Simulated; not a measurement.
The actinium ion Ac+, [Rn] 7s2. Method: non-relativistic Kohn-Sham, LDA (Slater exchange, Perdew-Wang correlation), spin-polarised, spherical densities, point nucleus; computed with a radial shooting solver on a logarithmic mesh with Libxc functionals. Every spin shell is full or empty, so the densities are truly spherical. Functionals are evaluated on that one density, not self-consistently. Rank these orbital-free kinetic functionals by their error against the exact value of the orbitals, and give that value: Thomas-Fermi, TF + vW, TF + vW/9, TF + vW/5, LC94, APBEK, revAPBEK, Thakkar, Pearson, LKT, PG1, Ernzerhof.

Answer. Exact: 23709.4 hartree. From best to worst, with 100 (|E| - |E exact|)/|E exact| (equal figures are ties): LC94 +0.04, APBEK +0.06, revAPBEK +0.19, Ernzerhof -0.46, TF + vW/9 -0.65, Pearson -0.79, Thakkar -0.80, TF + vW/5 +2.38, Thomas-Fermi -4.45, PG1 +11.90, LKT +15.28, TF + vW +29.68.

The calculation behind this took 0.35 s on one thread (processor not recorded).
